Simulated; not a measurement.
Reaction (substitution at a C–Si bond): `N=C[SiH2][GaH2]` + `[SiH3][TeH]` → `N=C[Te][SiH3]` + `[SiH3][GaH2]`

Gas-phase electronic energies from the program, PBE0-D4/def2-TZVP geometries. CCSD(T)/CBS adds triple-zeta CCSD(T) − MP2 to the extrapolated MP2 energy (def2 sets, frozen cores). Functionals use def2-TZVPP. B3LYP here is the variant with VWN-RPA as its local correlation; programs differ in this. Elements past krypton have def2 core potentials. For Ga, Te outer-core shells are correlated without core-valence functions, which leaves a few kJ/mol of doubt a bond. Scalar relativity is left out up to krypton. Each species was taken in one conformer, which may not be the lowest. Close contacts that the SMILES don't draw, and that count in the energies: Ga···N 2.14 Å in `N=C[SiH2][GaH2]`.

```json
{"level": "r2SCAN-D4", "ΔE (kcal/mol)": "14.0", "difference from CCSD(T)/CBS": "-2.2"}
{"level": "B3LYP-D4", "ΔE (kcal/mol)": "12.9", "difference from CCSD(T)/CBS": "-3.3"}
{"level": "ωB97X-V", "ΔE (kcal/mol)": "16.9", "difference from CCSD(T)/CBS": "0.7"}
{"level": "B2PLYP", "ΔE (kcal/mol)": "14.2", "difference from CCSD(T)/CBS": "-2.0"}
{"level": "PBE", "ΔE (kcal/mol)": "12.1", "difference from CCSD(T)/CBS": "-4.1"}
{"level": "r2SCAN", "ΔE (kcal/mol)": "13.9", "difference from CCSD(T)/CBS": "-2.3"}
{"level": "PBE0", "ΔE (kcal/mol)": "15.2", "difference from CCSD(T)/CBS": "-1.0"}
{"level": "HF/def2-TZVPP", "ΔE (kcal/mol)": "17.0", "difference from CCSD(T)/CBS": "0.8"}
{"level": "SCS-MP2/def2-TZVPP", "ΔE (kcal/mol)": "15.8", "difference from CCSD(T)/CBS": "-0.4"}
{"level": "CCSD/def2-TZVPP", "ΔE (kcal/mol)": "17.5", "difference from CCSD(T)/CBS": "1.3"}
{"level": "HF/def2-QZVPP", "ΔE (kcal/mol)": "16.6", "difference from CCSD(T)/CBS": "0.4"}
{"level": "MP2/def2-QZVPP", "ΔE (kcal/mol)": "15.5", "difference from CCSD(T)/CBS": "-0.7"}
{"level": "SCS-MP2/def2-QZVPP", "ΔE (kcal/mol)": "15.3", "difference from CCSD(T)/CBS": "-0.9"}
{"level": "HF/CBS(def2)", "ΔE (kcal/mol)": "16.5", "difference from CCSD(T)/CBS": "0.3"}
{"level": "MP2/CBS(def2)", "ΔE (kcal/mol)": "15.3", "difference from CCSD(T)/CBS": "-0.9"}
{"level": "CCSD/CBS(def2)", "ΔE (kcal/mol)": "16.8", "difference from CCSD(T)/CBS": "0.6"}
{"level": "CCSD(T)/CBS", "ΔE (kcal/mol)": "16.2", "difference from CCSD(T)/CBS": "0"}
```

Largest T1 diagnostic among the species: 0.015.

From PBE to PBE0 (25 % exact exchange), in def2-TZVPP and without D4, ΔE moves by +3.1 kcal/mol.

CCSD(T)/CBS has its own doubt, a few kJ/mol and more with outer-core shells, so smaller differences from it don't rank the levels.

Wall times of runs on species here (6 to 10 atoms): PBE0-D4/def2-TZVPP single point (4 runs), 1.4 to 2.4 s each; B3LYP-D4/def2-TZVPP single point (4 runs), 1.9 to 3.6 s each; wB97X-V/def2-TZVPP single point (4 runs), 3.8 to 6 s each; MP2/def2-QZVPP single point (4 runs), 9 to 16 s each; PBE0-D4/def2-TZVP vibrational analysis (3 runs), 41 s to 1.8 min each; CCSD(T)/def2-TZVPP single point (4 runs), 14 to 88 s each. They ran on 2 to 4 threads of AMD EPYC 7R13 or Arm Neoverse V2 (where recorded). Some hosts were shared, and the program was a development build.
